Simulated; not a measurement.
Compare A (`[SiH3][CH]1[NH][GeH2]1`) with its isomer B (`[GeH3][SiH]1CN1`).

Calculated with an electronic-structure code (gas phase, PBE0-D4/def2-TZVP geometries, no zero-point term in ΔE). CCSD(T)/CBS is the MP2 limit (def2-TZVPP, def2-QZVPP) plus CCSD(T) − MP2 in def2-TZVPP, frozen cores. DFT in def2-TZVPP. B3LYP here is the variant with VWN-RPA as its local correlation; programs differ in this. For Ge outer-core shells are correlated without core-valence functions, which leaves a few kJ/mol of doubt a bond. Scalar relativity is left out up to krypton.

Problem. Which is lower in electronic energy at CCSD(T)/CBS, and by how much? (Best estimate.)

Solution. The program gave: B, by 12.8 kcal/mol.

Problem. Give E(B) − E(A) in kcal/mol with B3LYP, r2SCAN-D4, PBE-D4, B2PLYP, PBE0-D4, B3LYP-D4, ωB97M-V. (Best estimate.)

Solution. The calculation gave: B3LYP -16.5, r2SCAN-D4 -16.6, PBE-D4 -17.0, B2PLYP -14.8, PBE0-D4 -17.4, B3LYP-D4 -15.8, ωB97M-V -15.7. None reverses the order clearly.

Largest T1 diagnostic: 0.013.

In def2-TZVPP, CCSD(T) changes the Hartree–Fock value by +2.6 kcal/mol (the triples alone add +0.7 kcal/mol) and MP2 changes it by +3.9 kcal/mol.

Wall-clock times of runs on species here (11 atoms): PBE-D4/def2-TZVPP single point (2 runs), 2.7 to 2.8 s each; CCSD(T)/def2-TZVPP single point (2 runs), 3 min each. They ran on 4 threads of Arm Neoverse V1 (where recorded). Some hosts were shared, so the times are rough. The program was a development build.
